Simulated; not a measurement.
Consider the redistribution: `[Br][SbH][Br]` + `FC([SiH3])Br` → `[Br][Sb]([Br])[Br]` + `FC[SiH3]`.

Program: an electronic-structure code. Geometries: PBE0-D4/def2-TZVP. ΔE: electronic, gas phase. CBS: MP2 limit from def2 TZ/QZ plus the TZ coupled-cluster correction, frozen cores. DFT in def2-TZVPP. Elements past krypton have def2 core potentials. For Br, Sb outer-core shells are correlated without core-valence functions, which leaves a few kJ/mol of doubt a bond. Scalar relativity is left out up to krypton.

`[Br][SbH][Br]`:

```xyz
4

Br   -1.258    0.790   -1.536
Sb    0.678    0.564    0.037
Br    0.917   -1.928    0.079
H    -0.337    0.574    1.420
```

`FC([SiH3])Br`:

Z-matrix (Å, degrees):
```
C
Si 1 1.904
Br 1 1.953 2 108.3
F 1 1.366 2 111.5 3 120.3
H 1 1.091 2 114.6 3 -116.3
H 2 1.482 1 107.7 3 62.1
H 2 1.480 1 108.3 3 -58.5
H 2 1.486 1 108.4 3 -178.7
```

`[Br][Sb]([Br])[Br]`:

```xyz
4

Br   -1.642   -1.138    0.933
Sb   -0.073    0.755    0.499
Br   -0.356    0.908   -1.978
Br    2.071   -0.526    0.546
```

`FC[SiH3]`:

Z-matrix (Å, degrees):
```
C
Si 1 1.895
F 1 1.391 2 110.4
H 1 1.095 2 111.2 3 120.0
H 1 1.095 2 111.2 3 -120.0
H 2 1.484 1 110.0 3 60.5
H 2 1.484 1 110.0 3 -60.5
H 2 1.488 1 107.8 3 180.0
```

```tsv
level	ΔE (kJ/mol)
ωB97M-V	-143.4
PBE	-146.8
SCS-MP2/def2-QZVPP	-150.9
MP2/CBS(def2)	-159.8
```

Problem. What does CCSD(T)/CBS give? (Estimate.)

Solution. The calculation gave: -150.3 kJ/mol. The listed levels differ from it by 6.9, 3.5, -0.6, -9.5 kJ/mol.

Largest T1 diagnostic among the species: 0.011.

In def2-TZVPP, CCSD(T) changes the Hartree–Fock value by +12.8 kJ/mol (the triples alone add +0.8 kJ/mol) and MP2 changes it by +3.3 kJ/mol.

CCSD(T)/CBS has its own doubt, a few kJ/mol and more with outer-core shells, so smaller differences from it don't rank the levels.

Wall-clock times of runs on species here (4 to 8 atoms): PBE0-D4/def2-TZVPP single point (4 runs), 1.7 to 3.7 s each; B97M-V/def2-TZVPP single point (3 runs), 4.1 to 11 s each; wB97M-V/def2-TZVPP single point (4 runs), 7 to 16 s each; PBE0-D4/def2-TZVP relaxation (4 runs), 13 to 30 s each; CCSD(T)/def2-TZVPP single point (4 runs), 23 to 94 s each; PBE0-D4/def2-TZVP vibrational analysis (3 runs), 40 to 60 s each. They ran on 2 to 4 threads of various Arm Neoverse and Intel Xeon processors. The hosts were shared, and the program was a development build.
